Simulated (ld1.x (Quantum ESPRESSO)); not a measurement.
**What one change does to a pseudopotential (plutonium (Pu), TM)**

ld1.x (Quantum ESPRESSO) 7.5 input, shortened:

```
&input
   title='Pu', zed=94., rel=1, dft='PBE', iswitch=3,
   config='[Rn] 5f5.5 6d0.5 7s2 7p0'
 /
 &inputp
   pseudotype=2, tm=.true., lloc=2,
   nlcc=.false.
 /
4
7S  1  0   2.00   0.00  3.50  3.50  0.0
7P  2  1   0.00   0.00  3.75  3.75  0.0
5F  4  3   5.50   0.00  1.35  1.35  0.0
6D  3  2   0.50   0.00  2.90  2.90  0.0
 &test
   configts(1)='5f5.5 6d0.5 7s2 7p0'
 /
```

All-electron outer shells of the reference configuration (PBE, scalar-relativistic, ld1.x):

```csv
shell,level (eV),outermost node (bohr),outermost maximum (bohr)
6s,-50.50,0.75,1.29
6p,-23.54,0.85,1.56
7s,-4.13,1.68,3.43
5f,-3.53,0.42,0.98
6d,-1.76,1.03,2.38
7p,-1.06,2.16,4.99
```

Change: wave 5f (bound): rc 1.35 bohr becomes 5f (bound): rc 1.72 bohr.

Cutoffs: the cutoffs (Ry, on a coarse ladder) from which the occupation-weighted sum of valence levels, in a spherical-Bessel basis at the reference potential, stays within 10 and 1 mRy of its value at 400 Ry; they do not see the model core or the augmentation charge, which bear on the density cutoff. Errors are all-electron minus pseudo energies relative to the spin-unpolarised reference configuration.

**Question.** Predict the effect on cutoff, ghosts and configuration errors.

**Answer.** The potential gets softer (120 Ry and 140 Ry → 100 Ry and 110 Ry); both files keep a bound ghost (s); the errors of the 6 common tests hardly move. A larger radius leaves more room for a smooth pseudo-wave, so fewer plane waves are needed.

| quantity | base | changed |
| --- | --- | --- |
| cutoff, loose | 120 Ry | 100 Ry |
| cutoff, tight | 140 Ry | 110 Ry |
| loose cutoff by channel (10 mRy a level) | s 6 Ry, f 110 Ry, d 8 Ry | s 6 Ry, f 90 Ry, d 8 Ry |
| bound ghosts | s | s |
| tests counted (converged, no solver errors) | 6 of 7 | 6 of 7 |
| error for 5f6 6d0 7s2 7p0, meV [ΔE -0.62 eV] | -108 | -105 |
| error for 5f6 6d0 7s1 7p0, meV [ΔE 5.70 eV] | -70 | -65 |
| error for 5f6 6d0 7s0 7p0, meV [ΔE 17.43 eV] | +189 | +197 |
| error for 5f6 6d1 7s1 7p0, meV [ΔE 1.94 eV] | -143 | -141 |
| error for 5f6 6d0.5 7s1.5 7p0, meV [ΔE 0.65 eV] | -131 | -129 |
| error for 5f6 6d0 7s1 7p1, meV [ΔE 2.38 eV] | -54 | -49 |
| s: phases at 4.06 bohr within 0.05 rad from the reference energy up to (Ry; the scan ends near 5) | 1.6 | 1.6 |
| p: phases at 4.06 bohr within 0.05 rad from the reference energy up to (Ry; the scan ends near 5) | 0.0 | 0.0 |
| d: phases at 4.06 bohr within 0.05 rad from the reference energy up to (Ry; the scan ends near 5) | 1.1 | 1.1 |
| f: phases at 4.06 bohr within 0.05 rad from the reference energy up to (Ry; the scan ends near 5) | 0.7 | 0.7 |

Base: Tests not counted: 5f5 6d1 7s2 7p0 (pseudo-atom not self-consistent, printed error -402 eV). Changed file: Tests not counted: 5f5 6d1 7s2 7p0 (pseudo-atom not self-consistent, printed error -386 eV). A true bound ghost makes a file unfit for plane-wave use even where its test errors are small: the radial tests pick states by their node count and pass the ghost by. Where a test does run into it, the solver fails or the error is huge.

The phases are scanned on a grid, which can step over a narrow ghost, so a range of agreement may be shorter than given.

Run times: of two timed runs behind this, the shorter took 3.9 s of wall time and the longer 4 s, on one thread (processor not recorded).
